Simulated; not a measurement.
**Reading a saddle point**

A first-order saddle point of CH$_{8}$AsBO$_{2}$, singlet, PBE0-D4/def2-TZVP, with one imaginary mode of 1034i cm⁻¹:

```tsv
atom	x (Å)	y (Å)	z (Å)
B1	-0.4285	-0.0964	-0.4170
C2	0.0810	-0.8374	1.1216
O3	-0.0849	-0.9133	-1.5067
O4	-1.7316	0.3563	-0.1652
H5	0.5422	0.2963	0.3836
As6	0.8836	1.7335	-0.8608
H7	-0.0349	-0.2616	2.0397
H8	-0.7413	-1.5571	1.0693
H9	1.0327	-1.3652	1.0939
H10	-0.6645	-1.6767	-1.5701
H11	-2.1155	0.7692	-0.9420
H12	2.2846	1.1492	-0.7518
H13	0.9770	2.4034	0.5053
```

Basis: def2-TZVPP and def2-QZVPP; cores frozen in the correlated methods. Filled d shells of the heavier atoms are correlated. The def2 sets are not built for correlating such inner shells, so the correlated values are less sure here. Extrapolation: Hartree–Fock as exp(−7.88 √X), correlation as X^−2.97.

(1) Which contacts change along the imaginary mode, and what lies on either side? (Judge from chemistry; the calculation decides.)

(2) Which side is lower, and how far does the saddle lie above each? (Judge from chemistry; the value comes from the calculation.)

T1 diagnostic: at most 0.012.

Results:

(1) The calculation gives: The step is CH₅BO₂ ([CH3][B]([OH])[OH]) + AsH₃ → BAsH₄O₂ ([OH][B]([OH])[AsH2]) + CH₄, with the molecules in contact on both sides. Shortening one way: B1–As6, C2–H5; lengthening the same way: B1–C2, H5–As6.
```tsv
pair	one side (Å)	saddle (Å)	other side (Å)
B1–As6	4.03	2.29	2.06
C2–H5	3.36	1.43	1.09
B1–C2	1.57	1.78	3.57
H5–As6	1.52	1.93	3.90
```

(2) By the calculation: The side with B1–As6, C2–H5 short is lower by 0.064 eV; the saddle lies 2.466 eV above it and 2.402 eV above the other (CCSD(T) at an estimated basis limit (MP2 extrapolated from triple and quadruple zeta, plus CCSD(T) − MP2 in triple zeta); electronic energies).

Labels in which every atom is bracketed show which atoms are joined, not bond orders.

For scale, one of the runs: CCSD(T)/def2-TZVPP, 284 basis functions, launched by `dft run in.yaml --threads 8 --pin off --events-out ev --progress --plain --max-ram 19148MiB`. Time: 4.9 min of wall clock on 8 CPU threads of an Arm Neoverse V1; the host was shared. Peak host memory: 8.7 GiB.
